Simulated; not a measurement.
## Cost against result

Saddle point of C₂H₁₀SSi, singlet (CH₆SSi ([CH3][SiH2][SH]) + CH₄ → C₂H₈Si (C[SiH2]C) + H₂S; bonds formed: Si1–C7, S2–H6; bonds broken: Si1–S2, H6–C7), PBE0-D4/def2-TZVP structure:

Si1  (-0.776, -0.203, 0.267)
S2  (1.199, -1.880, 0.154)
H3  (-1.833, 0.799, -0.120)
H4  (-1.548, -1.463, 0.348)
C5  (0.027, 0.618, 1.733)
H6  (0.447, -0.675, -0.965)
C7  (-0.073, 0.224, -1.735)
H8  (2.201, -1.025, 0.424)
H9  (0.863, 1.239, 1.400)
H10  (-0.697, 1.272, 2.226)
H11  (0.418, -0.122, 2.430)
H12  (-1.025, 0.028, -2.225)
H13  (0.062, 1.286, -1.532)
H14  (0.735, -0.097, -2.403)
(Å)

Barriers are electronic and count from the start structure reached by relaxing down the imaginary mode.

Program: an electronic-structure code. Basis: as named in each row. Cores are frozen in the correlated methods. B3LYP uses VWN-RPA correlation. Extrapolation: Hartree–Fock as exp(−7.88 √X), correlation as X^−2.97.

Times are rough, for one single point on 8 threads of a shared host (Intel Xeon 6975P-C).

The estimate by CCSD(T) at an estimated basis limit (MP2 extrapolated from triple and quadruple zeta, plus CCSD(T) − MP2 in triple zeta) is 295.6 kJ/mol.

```csv
method,basis,time (s),barrier (kJ/mol),method less estimate
HF,STO-3G,under 1,621.6,326.0
PBE-D4,STO-3G,under 1,413.1,117.5
SPW92,def2-SVP,under 1,222.1,-73.6
B3LYP-D4,6-31G,under 1,308.6,13.0
PBE-D4,def2-SVP,under 1,255.6,-40.1
PBE0-D4,def2-SVP,under 1,276.2,-19.4
SPW92,def2-TZVPP,1,221.8,-73.8
B3LYP-D4,def2-TZVPP,1,291.9,-3.7
PBE0-D4,def2-TZVPP,1,274.0,-21.6
BHLYP-D4,def2-TZVPP,1,315.0,19.4
PBE-D4,def2-TZVPP,1,255.4,-40.2
BLYP-D4,def2-TZVPP,1,277.6,-18.0
r2SCAN-D4,def2-TZVPP,2,272.0,-23.6
CAM-B3LYP-D4,def2-TZVPP,2,301.6,6.0
r2SCAN0-D4,def2-TZVPP,2,284.0,-11.7
wB97M-V,def2-SVP,2,291.1,-4.5
B2PLYP,def2-TZVPP,2,301.5,5.9
wB97X-V,def2-TZVPP,3,299.3,3.7
B97M-V,def2-TZVPP,3,291.2,-4.5
wB97M-V,def2-TZVPP,3,290.8,-4.8
CCSD(T),def2-SVP,3,322.5,26.8
RPA on PBE,def2-TZVPP,3,299.9,4.3
PBE-QIDH,def2-TZVPP,3,289.7,-5.9
MP2,def2-QZVPP,14,289.6,-6.1
CCSD(T),def2-TZVPP,32,299.9,4.3
```

All methods are single points on the PBE0-D4 structures.

No T1 diagnostic of these runs exceeds 0.011.

Labels in which every atom is bracketed show which atoms are joined, not bond orders.
